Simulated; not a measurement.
Candidate structures and what became of them. [GeH3]−. Multiplicity 1 throughout.

Method: frozen-core CCSD(T)/def2-TZVPD, restricted.

|  | start | first stationary point | final structure | point group | ΔE (kcal/mol) |
|---|---|---|---|---|---|
| A | trigonal planar | first-order saddle (D3h; trigonal planar; against the end: Ge–H 1.53 against 1.61 Å; sorted bond angles differing by up to 27°) | same bonds, pyramidal, angles summing to 279° | C3v | 0.0 |
| B | T-shaped | first-order saddle (D3h; trigonal planar; against the end: Ge–H 1.53 against 1.61 Å; sorted bond angles differing by up to 27°) | same bonds, pyramidal, angles summing to 279° | C3v | 0.0 |
| C | pyramidal, angles summing to 284° | minimum | same bonds, pyramidal, angles summing to 279° | C3v | 0.0 |

A symmetric start tends to keep its symmetry and may stop on a saddle point; such points were followed down their imaginary modes. ΔE is the electronic energy of the final structure above the lowest one found. Bonds are judged by distance (1.2 times the sum of covalent radii, 1.32 for bridging hydrogen, 1.5 where pieces are held stiffly; atoms across a flat four-ring of two O, N, S or halogen bridges, and doubly bridged s-block atoms, are not joined). A few starts can't show that the lowest structure is among them.
